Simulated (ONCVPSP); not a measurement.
Building the ONCV potential for thorium (Th) (PBEsol, scalar-relativistic).

* Element: thorium
* Generator: ONCVPSP 4.0.1
* Type: optimised norm-conserving Vanderbilt (ONCV)
* Functional: PBEsol
* Relativity: scalar-relativistic
* Frozen core: [Xe] 4f14 5d10
* Valence charge: 12
* Reference configuration: 6s2 6p6 6d1 (charge +3)
* Partial waves: 6s: rc 1.75 bohr, ncon 4, nbas 8, qcut 3.9 1/bohr, 2 projectors, debl 3.9 Ha; 6p: rc 2.00 bohr, ncon 4, nbas 7, qcut 5 1/bohr, 2 projectors, debl 1.3 Ha; 6d: rc 3.60 bohr, ncon 4, nbas 9, qcut 4.9 1/bohr, 1 projector; f scattering state at 0.07 Ha: rc 3.60 bohr, ncon 4, nbas 7, qcut 3.5 1/bohr, 2 projectors, debl 2.1 Ha
* Local potential: polynomial inside 1.65 bohr (lpopt 5, dvloc0 0 Ha)
* Core correction: Teter function fitted to the true core (icmod 2), fcfact 0.55

In the p channel the program set the typed energies aside and used -1.664, 0.250 Ha. In the f channel the program set the typed energies aside and used -0.953, 0.050 Ha.

(1) Estimate the cutoffs (Ha) at which the residual kinetic energy of the hardest occupied pseudo-wave falls to 1 and 0.1 mHa per electron.

(2) Does the potential have ghost states?

(3) Which valence shell sets the plane-wave cutoff?

(4) Tests: 6s2 6p6 6d2 7s2; 6s2 6p6 6d2 7s1; 6s2 6p6 6d2; 6s2 6p6 6d1 7s2. Which has the largest error in its energy relative to the reference configuration, and how large is it?

Results:

(1) 49 Ha and 59 Ha.

(2) No bound ghost flagged; GHOST(+) flagged for s at 29.1 eV, p at 95.7 eV.

(3) 6s: 49 Ha for 1 mHa per electron, against 12 Ha for 6p.

(4) 6s2 6p6 6d2 7s2, with +36 meV (all-electron minus pseudo) on -37.95 eV.

Run time: the ONCVPSP run behind this took 4.8 s of wall time on one thread (processor not recorded).
